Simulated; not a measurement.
# Nudged elastic band run: ClH6NOZn

Input:

```yaml
crystal:
  periodic: [false, false, false]
  atoms:
    - { symbol: Zn, position_ang: [-1.16689, -0.397064, -1.525084] }
    - { symbol: H, position_ang: [-1.373671, 0.039893, -2.994869] }
    - { symbol: Cl, position_ang: [-0.82783, -2.109111, -0.134568] }
    - { symbol: H, position_ang: [-0.106139, 0.878324, 0.363691] }
    - { symbol: O, position_ang: [-1.088116, 1.00636, 0.044394] }
    - { symbol: H, position_ang: [2.157195, 0.369829, 0.23844] }
    - { symbol: "N", position_ang: [1.320431, 0.201864, 0.812233] }
    - { symbol: H, position_ang: [-1.564421, 0.497071, 0.73438] }
    - { symbol: H, position_ang: [1.611296, 0.298994, 1.79346] }
    - { symbol: H, position_ang: [1.038145, -0.78616, 0.667921] }
basis:
  gaussian: { orbitals: def2-SVP }
hamiltonian:
  xc: pbe
  dispersion: d4
neb:
  order_check: false
  images: 5
  f_tol: 0.03
  max_iterations: 60
  final_atoms:
    - { symbol: Zn, position_ang: [-1.60775453, -0.52584758, -0.92365529] }
    - { symbol: H, position_ang: [0.65438294, -0.7821403, -1.47180978] }
    - { symbol: Cl, position_ang: [-1.9979625, -1.90368, -2.47758815] }
    - { symbol: H, position_ang: [0.44737842, 0.71385431, 1.09497166] }
    - { symbol: O, position_ang: [-1.37776191, 0.70241695, 0.36350355] }
    - { symbol: H, position_ang: [0.84993103, -0.4074775, -0.81619681] }
    - { symbol: "N", position_ang: [1.45283034, 0.65732867, 1.33936877] }
    - { symbol: H, position_ang: [-2.11396411, 0.76109689, 1.00015512] }
    - { symbol: H, position_ang: [1.97164782, 1.11918171, 0.58122725] }
    - { symbol: H, position_ang: [1.72127251, -0.33473316, 1.31002167] }
  initial_path:
    images:
      - { positions_ang: [[-1.16689, -0.397064, -1.525084], [-1.373671, 0.039893, -2.994869], [-0.82783, -2.109111, -0.134568], [-0.106139, 0.878324, 0.363691], [-1.088116, 1.00636, 0.044394], [2.157195, 0.369829, 0.23844], [1.320431, 0.201864, 0.812233], [-1.564421, 0.497071, 0.73438], [1.611296, 0.298994, 1.79346], [1.038145, -0.78616, 0.667921]] }
      - { positions_ang: [[-1.17904533, -0.54404718, -1.45276635], [-0.64660546, -0.22230525, -2.39386783], [-1.55215199, -1.65030124, -0.89248304], [-0.06160237, 0.73714997, 0.51695169], [-1.12975719, 0.75874535, 0.22720635], [1.85042155, 0.16315558, 0.00681446], [1.33322702, 0.29106472, 0.76422309], [-1.58788525, 0.32980765, 0.95881451], [1.65177982, 0.66160428, 1.35815823], [1.32161921, -0.52487387, 0.90694688]] }
      - { positions_ang: [[-1.19120066, -0.69103036, -1.3804487], [0.08046008, -0.48450351, -1.79286666], [-2.27647399, -1.19149148, -1.65039809], [-0.01706574, 0.59597594, 0.67021239], [-1.17139838, 0.51113069, 0.41001869], [1.54364809, -0.04351784, -0.22481107], [1.34602303, 0.38026544, 0.71621319], [-1.61134949, 0.16254431, 1.18324902], [1.69226363, 1.02421457, 0.92285647], [1.60509341, -0.26358775, 1.14597276]] }
      - { positions_ang: [[-1.20335598, -0.83801355, -1.30813105], [0.80752562, -0.74670176, -1.19186549], [-3.00079598, -0.73268172, -2.40831313], [0.0274709, 0.45480192, 0.82347308], [-1.21303957, 0.26351604, 0.59283104], [1.23687464, -0.25019127, -0.45643661], [1.35881905, 0.46946615, 0.66820328], [-1.63481374, -0.00471904, 1.40768354], [1.73274745, 1.38682485, 0.4875547], [1.88856762, -0.00230162, 1.38499863]] }
      - { positions_ang: [[-1.3381555, -0.73395822, -1.17997246], [0.75647806, -0.75851461, -1.28518025], [-2.66651816, -1.12301448, -2.4314048], [0.16744007, 0.54115271, 0.91397261], [-1.26794702, 0.40981634, 0.51638854], [1.10789344, -0.30262001, -0.57635668], [1.39015614, 0.53208699, 0.89192511], [-1.79453053, 0.25055294, 1.27184073], [1.81238091, 1.29761047, 0.51877889], [1.83280259, -0.11311213, 1.36000631]] }
      - { positions_ang: [[-1.47295501, -0.6299029, -1.05181388], [0.7054305, -0.77032745, -1.37849502], [-2.33224033, -1.51334724, -2.45449647], [0.30740925, 0.62750351, 1.00447214], [-1.32285446, 0.55611665, 0.43994605], [0.97891223, -0.35504875, -0.69627674], [1.42149324, 0.59470783, 1.11564694], [-1.95424732, 0.50582492, 1.13599792], [1.89201436, 1.20839609, 0.55000307], [1.77703755, -0.22392265, 1.33501399]] }
      - { positions_ang: [[-1.60775453, -0.52584758, -0.92365529], [0.65438294, -0.7821403, -1.47180978], [-1.9979625, -1.90368, -2.47758815], [0.44737842, 0.71385431, 1.09497166], [-1.37776191, 0.70241695, 0.36350355], [0.84993103, -0.4074775, -0.81619681], [1.45283034, 0.65732867, 1.33936877], [-2.11396411, 0.76109689, 1.00015512], [1.97164782, 1.11918171, 0.58122725], [1.72127251, -0.33473316, 1.31002167]] }
```

Launched with:

```bash
$ dft run input.yaml --threads 2 --pin off --max-ram 3072MiB --backend cpu --events-out ev --progress --plain --runs-dir out
```

Output, in part (warnings, iteration lines, the closing report on the highest movable image, with atoms numbered from 0):

```
NEB end point (image 0): max|allowed force component| = 2.341e-2 eV/Å (the criterion of neb.relax_end_points is 1.000e-2)
NEB end point (image 6): max|allowed force component| = 2.429e-2 eV/Å (the criterion of neb.relax_end_points is 1.000e-2)
NEB iter   1: max|band force component| = 1.196e2 eV/Å  barrier→ = 37.1767 eV  barrier← = 36.0261 eV  Δτ_max = 0.2000 Å  (191 SCF iters)
NEB iter   2: max|band force component| = 5.217e1 eV/Å  barrier→ = 15.1951 eV  barrier← = 14.0445 eV  Δτ_max = 0.2000 Å  (166 SCF iters)
NEB iter   3: max|band force component| = 2.440e1 eV/Å  barrier→ = 7.2068 eV  barrier← = 6.0562 eV  Δτ_max = 0.1977 Å  (165 SCF iters)
NEB iter   4: max|band force component| = 1.118e1 eV/Å  barrier→ = 3.1910 eV  barrier← = 2.0404 eV  Δτ_max = 0.1968 Å  (154 SCF iters)
NEB iter   5: max|band force component| = 5.797e0 eV/Å  barrier→ = 1.5292 eV  barrier← = 0.3786 eV  Δτ_max = 0.1987 Å  (152 SCF iters)
NEB iter   6: max|band force component| = 2.624e0 eV/Å  barrier→ = 1.4345 eV  barrier← = 0.2839 eV  Δτ_max = 0.1963 Å  (154 SCF iters)
NEB iter   7: max|band force component| = 1.180e0 eV/Å  barrier→ = 1.2795 eV  barrier← = 0.1289 eV  Δτ_max = 0.2000 Å  (140 SCF iters)
NEB iter   8: max|band force component| = 2.206e0 eV/Å  barrier→ = 1.2422 eV  barrier← = 0.0916 eV  Δτ_max = 0.1006 Å  (154 SCF iters)
NEB iter   9: max|band force component| = 7.937e-1 eV/Å  barrier→ = 1.2051 eV  barrier← = 0.0545 eV  Δτ_max = 0.1992 Å  (137 SCF iters)
NEB iter  10: max|band force component| = 5.141e-1 eV/Å  barrier→ = 1.2498 eV  barrier← = 0.0992 eV  Δτ_max = 0.1561 Å  (145 SCF iters)
NEB iter  11: max|band force component| = 5.558e-1 eV/Å  barrier→ = 1.1696 eV  barrier← = 0.0190 eV  Δτ_max = 0.0826 Å  (141 SCF iters)
NEB iter  12: max|band force component| = 6.356e-1 eV/Å  barrier→ = 1.1613 eV  barrier← = 0.0107 eV  Δτ_max = 0.0824 Å  (141 SCF iters)
NEB iter  13: max|band force component| = 5.104e-1 eV/Å  barrier→ = 1.1554 eV  barrier← = 0.0048 eV  Δτ_max = 0.1650 Å  (141 SCF iters)
NEB iter  14: max|band force component| = 5.984e-1 eV/Å  barrier→ = 1.1715 eV  barrier← = 0.0209 eV  Δτ_max = 0.0819 Å  (137 SCF iters)
NEB iter  15: max|band force component| = 4.906e-1 eV/Å  barrier→ = 1.1548 eV  barrier← = 0.0042 eV  CI = image 5  Δτ_max = 0.0820 Å  (141 SCF iters)
NEB iter  16: max|band force component| = 1.548e-1 eV/Å  barrier→ = 1.1558 eV  barrier← = 0.0052 eV  CI = image 5  Δτ_max = 0.0829 Å  (140 SCF iters)
NEB iter  17: max|band force component| = 1.325e-1 eV/Å  barrier→ = 1.1567 eV  barrier← = 0.0061 eV  CI = image 5  Δτ_max = 0.1684 Å  (142 SCF iters)
NEB iter  18: max|band force component| = 1.340e0 eV/Å  barrier→ = 1.1667 eV  barrier← = 0.0161 eV  CI = image 5  Δτ_max = 0.0835 Å  (147 SCF iters)
NEB iter  19: max|band force component| = 2.926e-1 eV/Å  barrier→ = 1.1657 eV  barrier← = 0.0151 eV  CI = image 5  Δτ_max = 0.1640 Å  (139 SCF iters)
NEB iter  20: max|band force component| = 1.422e0 eV/Å  barrier→ = 1.1701 eV  barrier← = 0.0195 eV  CI = image 5  Δτ_max = 0.0821 Å  (137 SCF iters)
NEB iter  21: max|band force component| = 3.223e-1 eV/Å  barrier→ = 1.1731 eV  barrier← = 0.0225 eV  CI = image 5  Δτ_max = 0.1641 Å  (140 SCF iters)
NEB iter  22: max|band force component| = 1.325e-1 eV/Å  barrier→ = 1.1789 eV  barrier← = 0.0283 eV  CI = image 5  Δτ_max = 0.2000 Å  (138 SCF iters)
NEB iter  23: max|band force component| = 1.892e-1 eV/Å  barrier→ = 1.1838 eV  barrier← = 0.0332 eV  CI = image 5  Δτ_max = 0.1004 Å  (137 SCF iters)
NEB iter  24: max|band force component| = 1.479e-1 eV/Å  barrier→ = 1.1828 eV  barrier← = 0.0322 eV  CI = image 5  Δτ_max = 0.0994 Å  (142 SCF iters)
NEB iter  25: max|band force component| = 1.129e-1 eV/Å  barrier→ = 1.1797 eV  barrier← = 0.0291 eV  CI = image 5  Δτ_max = 0.1004 Å  (136 SCF iters)
NEB iter  26: max|band force component| = 6.573e-2 eV/Å  barrier→ = 1.1781 eV  barrier← = 0.0275 eV  CI = image 5  Δτ_max = 0.0352 Å  (137 SCF iters)
NEB iter  27: max|band force component| = 7.447e-2 eV/Å  barrier→ = 1.1779 eV  barrier← = 0.0273 eV  CI = image 5  Δτ_max = 0.0176 Å  (129 SCF iters)
NEB iter  28: max|band force component| = 2.795e-2 eV/Å  barrier→ = 1.1776 eV  barrier← = 0.0270 eV  CI = image 5  Δτ_max = 0.0000 Å  (280 SCF iters)
Total energy: -64547.87588662 eV, -2372.0906867117 hartree
Atom 0 at    -1.381447    -0.270706    -0.773900 Å, force     0.008441    -0.003613     0.002342 eV/Å
Atom 1 at     0.596876    -1.805296    -0.802750 Å, force     0.007080     0.022905     0.015085 eV/Å
Atom 2 at    -1.382069    -0.306261    -2.884002 Å, force    -0.002212     0.001904    -0.008523 eV/Å
Atom 3 at     0.374112     0.672536     1.044034 Å, force     0.006536     0.013119     0.000561 eV/Å
Atom 4 at    -1.476921    -0.201886     1.023031 Å, force    -0.006068     0.003082    -0.002191 eV/Å
Atom 5 at     0.819162    -1.204240    -0.364803 Å, force    -0.007417    -0.025137    -0.012902 eV/Å
Atom 6 at     1.295609     1.058596     0.771177 Å, force    -0.013654    -0.027804    -0.009366 eV/Å
Atom 7 at    -2.101185     0.484731     1.326735 Å, force     0.001784    -0.001113     0.008509 eV/Å
Atom 8 at     1.269015     1.264257    -0.236463 Å, force     0.003877     0.004493     0.004770 eV/Å
Atom 9 at     1.986848     0.308269     0.896938 Å, force     0.001633     0.012164     0.001714 eV/Å
Dipole moment:    -0.194348    -0.085998     0.077995 e Å
```

The run converged. A vibrational analysis at the climbing image gives one clearly imaginary mode, 53i cm⁻¹: a first-order saddle point. The orbitals stay closed-shell, which can raise the energy where a bond breaks towards radicals; this wasn't checked here.

Final band (atoms are numbered from 1 in the order of the input):

| image | path coordinate (Å) | energy (kcal/mol) | Zn1–H2 (Å) | H4–O5 (Å) | H6–N7 (Å) |
| --- | --- | --- | --- | --- | --- |
| 0 | 0.00 | 0.0 | 1.55 | 1.04 | 1.03 |
| 1 | 1.93 | 2.6 | 1.55 | 1.02 | 1.03 |
| 2 | 3.87 | 3.1 | 1.56 | 1.02 | 1.03 |
| 3 | 5.80 | 5.4 | 1.57 | 1.02 | 1.04 |
| 4 | 7.74 | 7.4 | 1.58 | 1.04 | 1.05 |
| 5 | 9.67 | 27.2 | 2.50 | 2.05 | 2.58 |
| 6 | 12.70 | 26.5 | 2.34 | 1.97 | 2.48 |

Time of the run: 4.7 min on 2 threads of Arm Neoverse V1, on a shared host, peak memory 0.16 GiB.
